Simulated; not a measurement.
`Cc1ccon1` + `O[AsH2]` → `CO[AsH2]` + `c1cnoc1` at 500 K and 1 bar (substitution at a C–C bond).

Calculated with an electronic-structure code (gas phase, PBE0-D4/def2-TZVP geometries, no zero-point term in ΔE). CCSD(T)/CBS is the MP2 limit (def2-TZVPP, def2-QZVPP) plus CCSD(T) − MP2 in def2-TZVPP, frozen cores. For As outer-core shells are correlated without core-valence functions, which leaves a few kJ/mol of doubt a bond. Scalar relativity is left out up to krypton.

```tsv
species	CCSD(T)/CBS energy (Eh)	H − E (kJ/mol)	S (J/(mol·K))
`Cc1ccon1`	-285.03350	264.4	359.8
`O[AsH2]`	-2311.97217	101.4	296.8
`CO[AsH2]`	-2351.21577	183.5	338.9
`c1cnoc1`	-245.76509	181.2	309.7
```

H − E and S are ideal-gas, rigid-rotor, harmonic terms from PBE0-D4/def2-TZVP. 1 Eh = 2625.50 kJ/mol, R = 8.31446 J/(mol·K).

By hand: ΔE, ΔH, ΔS and ΔG.

ΔE = (-2351.21577) + (-245.76509) − (-285.03350) − (-2311.97217) = 0.02481 Eh = 65.1 kJ/mol. Δ(H − E) = 183.5 + 181.2 − 264.4 − 101.4 = -1.1, so ΔH = 64.0 kJ/mol. ΔS = 338.9 + 309.7 − 359.8 − 296.8 = -8.0 J/(mol·K). ΔG = 64.0 − 500 × (-8.0)/1000 = 68.0 kJ/mol.

By hand: the equilibrium constant, and the temperature at which ΔG would vanish if ΔH and ΔS stayed fixed.

log₁₀ K = −ΔG/(RT ln 10) = -7.1. ΔH and −TΔS have one sign here, so there is no such temperature.

The number of gas molecules stays the same, so ΔS is small and ΔH decides. A doubt of 5 kJ/mol in ΔE shifts log₁₀ K by 0.5 here. These are equilibria of isolated gas molecules and say nothing of rates. Largest T1 diagnostic: 0.016 (customary marks: 0.02 for closed shells, 0.045 for open ones).

Wall-clock times of runs on species here (5 to 11 atoms): PBE0-D4/def2-TZVPP single point (4 runs), 1.1 to 3 s each; MP2/def2-QZVPP single point (4 runs), 6.5 to 32 s each; PBE0-D4/def2-TZVP relaxation (4 runs), 8 to 25 s each; CCSD(T)/def2-TZVPP single point (4 runs), 9 s to 3.7 min each; PBE0-D4/def2-TZVP vibrational analysis (4 runs), 28 s to 2.7 min each. They ran on 2 to 4 threads of Arm Neoverse V1 or Arm Neoverse V2 (where recorded). Some hosts were shared, and the program was a development build.
